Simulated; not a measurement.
C2H4BO, SMILES `C=C[B-]O` (charge -1, multiplicity 3).

Z-matrix (Å, degrees):
```
C
C 1 1.4031
H 2 1.0849 1 121.90
H 2 1.0851 3 116.71 1 -179.98
H 1 1.1060 2 114.40 3 0.05
B 1 1.4782 5 113.17 2 -179.99
O 6 1.4055 1 130.07 5 -0.01
H 7 0.9737 6 110.62 1 0.00
```
Charge -1, spin multiplicity 3.

Q: Give the natural occupations of the active orbitals, the CASSCF energy and the corrected energy for the program with frozen-core SC-NEVPT2@CASSCF(6e,6o)/aug-cc-pVTZ // B3LYP-D3(BJ)/def2-TZVPD.

A: 
The natural occupations comes out as 1.98, 1.91, 1.00, 1.00, 0.09, 0.02 and the CASSCF energy is -177.6657 Ha. The corrected energy is -178.2531 Ha.
